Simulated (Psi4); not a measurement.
I3Sb, triplet (typed; the unrestricted solution is spin-contaminated), at the geometry of the source list (a higher spin typed on purpose: for a closed-shell molecule this is an excited state) (core potentials on I, Sb); Psi4 with HF/def2-SVP.

This input is right and runs as meant.

Input for Psi4:
```
memory 2 GB

molecule {
0 3
Sb    0.00070000    0.00200000    0.99470000
I    -1.87070000   -1.50500000   -0.33200000
I    -0.36780000    2.37070000   -0.33110000
I     2.23790000   -0.86770000   -0.33160000
}

set {
  basis def2-svp
  reference uhf
}

energy('scf')
print_variables()
```

It converges to -1129.20583 Eh.

Edit:
```diff
-I    -1.87070000   -1.50500000   -0.33200000
+I    -1.87070000   -1.50500000
```

### Question
What does the program do after this edit?

### Answer
The z coordinate of atom 2 was lost. The program stops before any SCF cycle: `qcelemental.exceptions.MoleculeFormatError: Unprocessable Molecule remnants under [psi4, xyz, xyz+, psi4+]:`.

Edit:
```diff
-I     2.23790000   -0.86770000   -0.33160000
+I     0.33628000   -0.12845500    0.79575500
 }
```

### Question
Predict the outcome of the edited job.

### Answer
Atom 4 was placed far too close to atom 1. The run ends without an error, but with the wrong result: -861.30124 Eh against -1129.20583 Eh for the correct input (267.90 Eh). Signs: nuclear repulsion 1274.71 Eh in place of 571.57 Eh; <S^2> 2.02 in place of 2.11.

Edit:
```diff
-energy('scf')
+enrgy('scf')
 print_variables()
```

### Question
Predict the outcome of the edited job.

### Answer
The driver's name is misspelt. The program stops before any SCF cycle: `NameError: name 'enrgy' is not defined`.

Edit:
```diff
+symmetry d2h
 }
```

### Question
What does the program do after this edit?

### Answer
A point group was forced that the molecule lacks. The program stops before any SCF cycle: `Fatal Error: User specified point group (D2h) is not a subgroup of the highest`.
